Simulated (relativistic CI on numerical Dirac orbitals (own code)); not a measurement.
# One change at a time: No58+

Base calculation: Dirac-Coulomb-Breit CI, orbitals from a KLI potential per configuration, model QED (radiative potential, 1s self-energy scaled to tabulated hydrogen-like ionisation energies), unscaled Slater integrals.

Configurations in the expansion (outside the closed core [Ar] 3d10): 4s2 4p6 4d8, 4s2 4p6 4d7 4f, 4s2 4p5 4d9, 4s2 4p5 4d8 4f, 4s 4p6 4d9, 4s 4p6 4d8 4f, 4s2 4p6 4d7 5s, 4s2 4p6 4d6 4f 5s, 4s2 4p6 4d7 5p, 4s2 4p5 4d8 5s, 4s2 4p6 4d7 5f, 4s2 4p6 4d6 5s 5p, 4p6 4d9 4f, 4s2 4p6 4d7 6p, 4s 4p6 4d8 5p, 4p6 4d9 5p, 4p6 4d10, 4p5 4d10 4f, 4p6 4d9 5s, 4p5 4d10 5s, 4p5 4d9 4f 5s. Double excitations out of closed p, d and f shells are left out; levels of such configurations are missing from the list, as are those of other unlisted configurations, and high levels can miss mixing partners.

The lowest level and the first level of each name with at least 55 % of one term (blank where a level has no safe partner in the second run):

| Level | Base (eV) | Shift (eV) |
| --- | --- | --- |
| 4s2 4p6 4d8 3F_4 | 0.000 | 0.000 |
| 4s2 4p6 4d8 3F_3 | 93.019 | -0.349 |
| 4s2 4p6 4d8 3P_1 | 102.192 | -0.532 |
| 4s2 4p6 4d8 1G_4 | 102.340 | -0.208 |
| 4s2 4p6 4d8 3F_2 | 190.909 | -0.704 |
| 4s2 4p6 4d7 4f 3D°_1 | 334.986 | -3.210 |
| 4s2 4p6 4d7 4f 3P°_0 | 342.196 | -3.357 |
| 4s2 4p5 4d9 3F°_4 | 391.149 | -2.919 |
| 4s2 4p6 4d7 4f 5D°_0 | 422.983 | -3.481 |

At this charge energies of transitions that change n are usually good to better than 1 %, and those within a shell (Δn = 0) to a few per cent.

Problem. One thing was changed in a second run, which moved the levels as shown. Which?
A. non-relativistic limit
B. Breit term removed
C. QED terms removed
D. only the first 3 configurations

Solution. D. Only the first 3 configurations. With fewer configurations the levels that remain lose their mixing partners.

LS names give the leading component of a level, which can be under half, so a name can repeat, a term be missing and a line seem to break the LS rules.

Of two timed runs behind this, the shorter took 0.37 s of wall time and the longer 3.4 s, on one thread of Arm Neoverse V1. The hosts were shared, so the times are rough.
